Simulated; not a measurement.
The numbers below are computed, except where a source is named.
Species: the bohrium ion Bh+. Configuration: [Rn] 5f14 6d4 7s2.

Level of theory: scalar-relativistic Kohn-Sham, r2SCAN, spin-polarised, spherical densities, finite nucleus; open shells are filled with parallel spins first (spin-orbit coupling, left out, can overturn this in heavy ions); meta-GGA in the generalised Kohn-Sham scheme; Fermi nuclear charge, rms radius 5.97 fm (estimated from 0.836 A^(1/3) + 0.57 fm) (a radial shooting solver on a logarithmic mesh with Libxc functionals).

Energy parts (eV):
part                       energy
total                 -1128859.09
kinetic                1439901.77
electron-nucleus      -2959060.51
Hartree                 407300.68
exchange-correlation    -17001.02

Orbitals (lengths in bohr, moments of r in powers of bohr; r(90%) holds 90 % of the orbital's charge):
| orbital | occ. | eigenvalue (eV) | <r> | r(90%) |
|---|---|---|---|---|
| 1s up | 1 | -170046.5 | 0.01069 | 0.0202 |
| 1s down | 1 | -170046.5 | 0.01069 | 0.0202 |
| 2s up | 1 | -33903.63 | 0.04482 | 0.0707 |
| 2s down | 1 | -33903.48 | 0.04482 | 0.0707 |
| 2p up | 3 | -26274.71 | 0.04411 | 0.0725 |
| 2p down | 3 | -26274.58 | 0.04411 | 0.0725 |
| 3s up | 1 | -8988.609 | 0.1164 | 0.172 |
| 3s down | 1 | -8988.598 | 0.1164 | 0.172 |
| 3p up | 3 | -6933.061 | 0.1246 | 0.187 |
| 3p down | 3 | -6933.046 | 0.1246 | 0.187 |
| 3d up | 5 | -5556.359 | 0.1146 | 0.177 |
| 3d down | 5 | -5556.280 | 0.1146 | 0.177 |
| 4s up | 1 | -2510.568 | 0.2488 | 0.355 |
| 4s down | 1 | -2510.479 | 0.2488 | 0.355 |
| 4p up | 3 | -1842.576 | 0.2754 | 0.397 |
| 4p down | 3 | -1842.516 | 0.2754 | 0.397 |
| 4d up | 5 | -1315.589 | 0.2845 | 0.419 |
| 4d down | 5 | -1315.501 | 0.2845 | 0.419 |
| 4f up | 7 | -808.3682 | 0.2720 | 0.415 |
| 4f down | 7 | -808.2766 | 0.2720 | 0.415 |
| 5s up | 1 | -623.8019 | 0.4983 | 0.701 |
| 5s down | 1 | -623.5077 | 0.4984 | 0.701 |
| 5p up | 3 | -406.4885 | 0.5704 | 0.808 |
| 5p down | 3 | -406.2600 | 0.5706 | 0.808 |
| 5d up | 5 | -218.9960 | 0.6494 | 0.938 |
| 5d down | 5 | -218.8194 | 0.6493 | 0.938 |
| 5f up | 7 | -46.5792 | 0.8321 | 1.28 |
| 5f down | 7 | -46.0922 | 0.8250 | 1.26 |
| 6s up | 1 | -109.1014 | 1.060 | 1.50 |
| 6s down | 1 | -108.0951 | 1.050 | 1.48 |
| 6p up | 3 | -55.3081 | 1.337 | 1.92 |
| 6p down | 3 | -52.8826 | 1.317 | 1.89 |
| 6d up | 4 | -14.3458 | 2.014 | 3.05 |
| 6d down | 0 | -11.0906 | 2.090 | 3.25 |
| 7s up | 1 | -16.1179 | 2.628 | 3.78 |
| 7s down | 1 | -13.7764 | 2.804 | 4.07 |

The highest occupied level is 7s down at -13.776 eV. The spin density at the nucleus is 65.3 e/bohr^3 (1s 1.0, 2s -11.0, 3s 5.8, 4s 11.8, 5s 0.9, 6s -179.4, 7s 236.2). The density falls to 0.001 e/bohr^3 at r = 4.36 bohr. Summed over all electrons, <r^2> = 71.64 bohr^2, which gives a Langevin (diamagnetic) susceptibility term of -56.7 x 10^-6 cm^3/mol. Spin moment in Bohr magnetons: 4. The electron density at the nucleus is 2.566e+07 e/bohr^3 (large components only). For comparison, the ionisation energy in NIST's Atomic Spectra Database is 17.5 eV (semi-empirical). In exact Kohn-Sham theory the highest level is minus the ionisation energy, but local and semilocal functionals leave it too shallow, through self-interaction and a potential that decays too fast; potentials with the right tail come closer.

Cost: the calculation behind this needed 0.32 s of wall time on one thread (processor not recorded).
